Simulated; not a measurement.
Polarisabilities and homonuclear dispersion coefficients (atomic units). Level of theory: scalar-relativistic Kohn-Sham, LDA (Slater exchange, VWN5 correlation), spin-unpolarised, spherical densities, finite nucleus; Fermi nuclear charge, rms radius of each element as measured or else 0.836 A^(1/3) + 0.57 fm (a radial shooting solver on a logarithmic mesh with Libxc functionals). Response by self-consistent Sternheimer equations with the Hartree and adiabatic LDA kernel, the relativistic mass of each level held fixed and spin-orbit coupling left out. "Uncoupled" leaves out the induced potential. Quadrupole and octupole values are given only where no p, d or f shell is open.

species  configuration  alpha1 (bohr^3)  alpha1, uncoupled  alpha2 (bohr^5)  alpha3 (bohr^7)     C6     C8  recommended alpha1
Zn       [Ar] 3d10 4s2            36.15              64.05            294.3             4492  257.4  11700       38.67 +/- 0.3
Ga+      [Ar] 3d10 4s2            16.70              29.57            73.34            601.9  83.50   2170                   -
Ge2+     [Ar] 3d10 4s2            9.851              17.14            28.83            158.1  37.92  680.1                   -
As3+     [Ar] 3d10 4s2            6.521              11.13            14.04            56.62  20.29  274.1                   -
Se4+     [Ar] 3d10 4s2            4.624              7.761            7.750            24.31  12.00  128.5                   -
Br5+     [Ar] 3d10 4s2            3.434              5.677            4.654            11.78  7.592  66.71                   -
Kr6+     [Ar] 3d10 4s2            2.637              4.301            2.969            6.222  5.050  37.28                   -
Rb7+     [Ar] 3d10 4s2            2.077              3.347            1.982            3.508  3.490  22.04                   -
Sr8+     [Ar] 3d10 4s2            1.670              2.661            1.371            2.082  2.487  13.63                   -

Recommended values: Schwerdtfeger and Nagle, table of static dipole polarisabilities (2023 update), measured or computed.

Time and hardware: 9 timed runs behind this needed 0.7 to 0.82 s of wall time each (median 0.74 s), on one thread (processor not recorded).
